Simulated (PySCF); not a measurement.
From one molecule to another.

First species: C₇H₁₆Si₂.
SMILES: `C=C[C@@H]1C[C@@H]1[C@H]([SiH3])C[SiH3]`

Second species: C7H16Si2.
SMILES: `[SiH2]1[SiH2][C@@H](C)[C@@H](C1)CC=C`

Levels: PBE0/pcSseg-1 for HOMO energy, LUMO energy and HOMO–LUMO gap. Geometries: GFN2-xTB. All species are isolated and taken at one optimised geometry, non-relativistic unless stated; the electronic structure was computed with PySCF and density fitting.

Dipoles, sizes and rotational constants follow the conformer. The torsions of the flexible species, by atom-mapped SMILES:
- `[CH2:1]=[CH:2][C@@H:3]1[CH2:4][C@@H:5]1[C@H:6]([SiH3:7])[CH2:8][SiH3:9]`: C1–C2–C3–C4 -144°, C4–C5–C6–Si7 -146°, C5–C6–C8–Si9 -64°

The conformers of `C=CC[C@@H]1C[SiH2][SiH2][C@H]1C` aren't listed.

Values for the first species:

* HOMO energy: -6.92 eV
* LUMO energy: 0.28 eV
* HOMO–LUMO gap: 7.20 eV

**Question.** Estimate the same properties for the second species, and the change in each.

**Answer.** 
```tsv
property	first	second	second less first
HOMO energy	-6.92 eV	-7.44 eV	-0.52 eV
LUMO energy	0.28 eV	0.10 eV	-0.18 eV
HOMO–LUMO gap	7.20 eV	7.54 eV	+0.34 eV
```

Time and hardware: of two timed runs behind this (PBE0/pcSseg-1 NMR shielding; inputs of 25 atoms), the shorter took 1.9 min of wall time and the longer 2.3 min, on one thread of Arm Neoverse N1. The hosts were shared, so the times are rough.
